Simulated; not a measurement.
Results of a calculation; reference values are marked as such.
At4+, configuration [Hg] 6d1 (not the ground configuration). Code: a radial shooting solver on a logarithmic mesh with Libxc functionals. Model: Dirac Kohn-Sham, PBE, spin-unpolarised, spherical densities, finite nucleus; open shells fill j = l - 1/2 first; Fermi nuclear charge, rms radius 5.5391 fm.

Normalised radial functions P(r) = r R(r) (large component), r in bohr:

```
   r/bohr * 5d5/2, o 6d3/2 (the largest magnitude, 1.05, reaches the edge; | marks zero, & curves that meet)
 0.000686                             &
 0.001091                             &
 0.001721                             &
 0.002738                             &
 0.004319                             &
  0.00687                             &
  0.01093                             &
  0.01724                             o*
  0.02742                             |o*
  0.04326                             | o *
  0.06879                             |  o    *
   0.1085                             |   o     *
   0.1726                             o*
   0.2745                *       o    |
   0.4332                      *    o |
   0.6889                             |       o          *
    1.087                             |     o                    *
    1.729                   o         |            *
    2.727           o                 | *
    4.338                    o        *
    6.899                            o*
```

5d5/2: eigenvalue -82.107 eV, 2 radial nodes at r = 0.176, 0.496 bohr, <r> = 1.12 bohr, 90 % of the charge inside 1.65 bohr. 6d3/2: eigenvalue -26.963 eV, 3 radial nodes at r = 0.170, 0.471, 1.31 bohr, <r> = 2.90 bohr, 90 % of the charge inside 4.16 bohr.

The calculation behind this took 0.18 s on one thread of Intel Xeon Platinum 8375C. The host was shared with other jobs.
